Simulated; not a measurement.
CaF (SMILES [F][Ca]), doublet, at a GFN2-xTB geometry (such geometries of metal compounds can be far from the true shape) (the spin is typed, not shown lowest).

Here is a job for the program.
Input:
```yaml
crystal:
  periodic: [false, false, false]
  atoms:
    - {symbol: Ca, position_ang: [-0.00000000, -0.00000000, -0.57526226]}
    - {symbol: F, position_ang: [0.00000000, 0.00000000, 1.27836059]}
basis:
  gaussian:
    orbitals: def2-SVP
hamiltonian:
  xc: b3lyp
magnetization: {spin_polarized: false, initial_magnetization: 1}
```

Problem. What does this run give for the total energy, number of basis functions?

Solution. 
total energy: -21152.3269 eV
number of basis functions: 38
